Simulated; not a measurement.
The same ligand exchange along the group F, Cl, Br.

Isolated molecules relaxed with PBE0-D4/def2-TZVP; ΔE leaves out vibrations. CBS: MP2 limit from def2 TZ/QZ plus the TZ coupled-cluster correction, frozen cores. This one scheme is used for every species. DFT in def2-TZVPP. B3LYP here is the variant with VWN-RPA as its local correlation; programs differ in this. For Br outer-core shells are correlated without core-valence functions, which leaves a few kJ/mol of doubt a bond. Scalar relativity is left out up to krypton. One conformer a species, not always the lowest.

```json
{"reaction": "`CO[SiH](N)F` + NH₃ → `CO[SiH](N)N` + H–F", "CCSD(T)/CBS(def2) (kJ/mol)": "?"}
{"reaction": "`CO[SiH](N)Cl` + NH₃ → `CO[SiH](N)N` + HCl", "CCSD(T)/CBS(def2) (kJ/mol)": "43"}
{"reaction": "`CO[SiH](N)Br` + NH₃ → `CO[SiH](N)N` + HBr", "CCSD(T)/CBS(def2) (kJ/mol)": "40"}
```

**Question.** Fill in the missing values. (Best estimate.)

**Answer.** The program gave: `CO[SiH](N)F` + NH₃ → `CO[SiH](N)N` + H–F: +89.9 kJ/mol.

Largest T1 diagnostic: 0.011, for `CO[SiH](N)F`.

Wall-clock times of runs on species here: PBE0-D4/def2-TZVP relaxation (8 runs), 0.65 to 87 s each. They ran on 2 to 4 threads of AMD EPYC 7R13 or Arm Neoverse V1 (where recorded), plus one NVIDIA H100 GPU for 2 of the runs. Some shared hosts and GPUs; development build.
